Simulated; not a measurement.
All-electron atom: No14+ in [Hg] 5f7 6p1. All-electron calculation, non-relativistic Kohn-Sham, LB94 model potential, spin-polarised, spherical densities, point nucleus; open shells are filled with parallel spins first (spin-orbit coupling, left out, can overturn this in heavy ions); relativity is left out, which matters for an element this heavy. Program: a radial shooting solver on a logarithmic mesh with Libxc functionals.

Radial electron density D(r) = 4 pi r^2 rho(r):

r (bohr),D(r) (e/bohr),spin D(r)
0.001535,16.65,-0.0000696
0.001773,21.16,-0.0000833
0.002048,26.69,-0.0000962
0.002365,33.37,-0.000105
0.002731,41.32,-0.000103
0.003154,50.57,-0.0000799
0.003613,60.48,-0.0000223
0.004173,72.03,0.000104
0.004819,84.33,0.000344
0.005566,96.83,0.000765
0.006428,108.8,0.00147
0.007364,118.7,0.00254
0.008505,126.9,0.00427
0.009822,131.8,0.00688
0.01134,133.2,0.0107
0.0131,131.5,0.0159
0.01501,128.1,0.0222
0.01733,124.9,0.0305
0.02002,125.0,0.0396
0.02312,130.7,0.0483
0.0267,143.0,0.0546
0.03059,159.3,0.0560
0.03533,177.3,0.0510
0.0408,190.4,0.0408
0.04712,193.6,0.0325
0.05441,186.9,0.0426
0.06284,175.6,0.0977
0.072,169.0,0.221
0.08315,172.4,0.460
0.09603,184.0,0.833
0.1109,192.5,1.35
0.1281,186.0,2.00
0.1467,165.5,2.69
0.1695,142.4,3.33
0.1957,134.0,3.62
0.226,142.0,3.25
0.261,148.5,2.12
0.2991,136.4,0.765
0.3454,104.2,-0.0377
0.3989,70.74,0.812
0.4606,53.65,3.53
0.532,52.49,7.13
0.6095,53.83,9.92
0.7039,48.11,11.1
0.8129,35.82,10.3
0.9388,23.13,8.36
1.084,13.89,5.99
1.252,8.010,3.77
1.435,4.369,2.10
1.657,1.906,0.913
1.913,0.6267,0.302
2.21,0.1447,0.0714
2.552,0.02208,0.0114
2.924,0.002422,0.00132
3.377,0.0001384,0.0000807

D(r) has 5 maxima, at r = 0.0112, 0.0456, 0.114, 0.259, 0.595 bohr, and minima at 0.0186, 0.0743, 0.194, 0.499 bohr, inside which lie 1.89, 11.45, 31.47, 62.40 electrons.

Time and hardware: the calculation behind this needed 0.26 s of wall time on one thread (processor not recorded).
